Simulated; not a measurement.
Counterpoise correction, worked out

The pair of CO2 (SMILES O=C=O, atoms 1–3) and AsH3 (SMILES [AsH3], atoms 4–7), both closed shells, in one local arrangement (a lower one may exist), relaxed at PBE0-D4/def2-TZVP:

```xyz
7
angstrom
O 1.1577 -0.3043 -2.3489
C 0.0108 -0.1673 -2.4157
O -1.1349 -0.0316 -2.4981
As -0.0657 0.0905 1.1899
H 0.7807 1.1359 1.8980
H -1.2413 0.3107 2.1280
H 0.4928 -1.0339 2.0470
```

Program: an electronic-structure code. Basis: def2-TZVPPD. Cores are frozen in the correlated methods. Filled d shells of the heavier atoms are correlated. The def2 sets are not built for correlating such inner shells, so the correlated values are less sure here.

CCSD(T) total energies in eV:

| system | geometry | basis functions | energy |
| --- | --- | --- | --- |
| pair | pair | all | -65976.39783 |
| CO2 | as in the pair | all (partner as ghosts) | -5124.92018 |
| AsH3 | as in the pair | all (partner as ghosts) | -60851.43120 |
| CO2 | as in the pair | its own | -5124.91527 |
| AsH3 | as in the pair | its own | -60851.41509 |
| CO2 | free (PBE0-D4 minimum) | its own | -5124.91565 |
| AsH3 | free (PBE0-D4 minimum) | its own | -60851.41432 |

(1) Work out the interaction energy with and without the counterpoise correction, the superposition error, and the binding energy from the relaxed fragments.

No T1 diagnostic of these runs exceeds 0.019.

Answers

(1) Without correction: -65976.39783 − (-5124.91527) − (-60851.41509) = -0.06747 eV.
With correction (each fragment in the whole basis): -65976.39783 − (-5124.92018) − (-60851.43120) = -0.04645 eV = -1.07 kcal/mol.
The superposition error is the difference, 0.02102 eV, 31 % of the uncorrected value: each fragment borrows its partner's functions.
Deformation from the free shapes: 0.00038 eV for CO2 and -0.00077 eV for AsH3 (a small negative value is possible, since the free shapes are minima of another method).
Binding energy from relaxed fragments: -0.04645 + 0.00038 + (-0.00077) = -0.04684 eV = -1.08 kcal/mol (electronic, without zero-point energy; negative means bound). For comparison, the corrected interaction energy by CCSD(T) at an estimated basis limit (MP2 extrapolated from triple and quadruple zeta, plus CCSD(T) − MP2 in triple zeta) is -0.057 eV; triple zeta with the correction binds less.

For scale, one of the runs: CCSD(T)/def2-TZVPPD, 222 basis functions, launched by `dft run in.yaml --threads 4 --pin off --events-out ev --progress --plain --max-ram 9574MiB`. Time: 2 min of wall clock on 4 CPU threads of an Arm Neoverse V2; the host was shared. Peak host memory: 3.6 GiB.
